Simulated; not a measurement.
Isolated molecules relaxed with PBE0-D4/def2-TZVP; ΔE leaves out vibrations. CCSD(T)/CBS is the MP2 limit (def2-TZVPP, def2-QZVPP) plus CCSD(T) − MP2 in def2-TZVPP, frozen cores. This one scheme is used for every species. Functionals use def2-TZVPP. One conformer a species, not always the lowest.

Reaction (ligand exchange at a B–O bond): `COB(N)O` + CH₃OH → `COB(N)OC` + H₂O

```
         level  ΔE (kcal/mol)
       ωB97M-V           -0.1
         BHLYP            0.8
 MP2/CBS(def2)           -1.1
CCSD/CBS(def2)           -0.6
```

Question: What does CCSD(T)/CBS give? (An estimate is asked.)

Answer: The calculation gave: -0.9 kcal/mol. The listed levels differ from it by 0.8, 1.7, -0.2, 0.3 kcal/mol.

Largest T1 diagnostic among the species: 0.011.

In def2-TZVPP, CCSD(T) changes the Hartree–Fock value by −1.6 kcal/mol (the triples alone add −0.3 kcal/mol) and MP2 changes it by −1.8 kcal/mol. The D4 term adds −1.2 kcal/mol with B3LYP and −0.7 kcal/mol with PBE0; it sums over pairs of atoms, weighted by their polarisabilities, and B3LYP, whose exchange is more repulsive, gets the larger term. At CCSD(T), def2-SVP lies +1.5 kcal/mol from the extrapolated value and def2-TZVPP +0.4 kcal/mol.

B3LYP here is the variant with VWN-RPA as its local correlation; programs differ in this.

CCSD(T)/CBS has its own doubt, a few kJ/mol and more with outer-core shells, so smaller differences from it don't rank the levels.

Wall times of runs on species here (3 to 14 atoms): PBE0-D4/def2-TZVPP single point (4 runs), 0.2 to 2 s each; PBE0-D4/def2-TZVP vibrational analysis (4 runs), 0.8 s to 2.2 min each. They ran on 2 to 8 threads of Arm Neoverse V1 (where recorded). Some hosts were shared with other jobs. The program was a development build.
